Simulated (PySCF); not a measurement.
Vertical excitations of a molecule C2H4GeN2 from PySCF 2.14.0 with TDDFT-PBE/def2-SVPD, as energy in eV (oscillator strength): 3.28 (0.000), 5.10 (0.000), 5.22 (0.139), 5.36 (0.005), 5.51 (0.000), 5.81 (0.015), 5.95 (0.018), 6.29 (0.229), 6.58 (0.032), 6.72 (0.001). Lowest triplet (TDA): 2.78 eV. The structure is a stationary point at B3LYP-D3(BJ)/def2-SVP. The values are those of a single conformer.

Task: Which molecule gave these data?
A) C1=[N][GeH2][N]=C1
B) N#C/N=[CH]\[GeH3]
C) N#C/C=[N]\[GeH3]
D) [CH]1=NC=[N][GeH2]1

Result: B, N#C/N=[CH]\[GeH3]
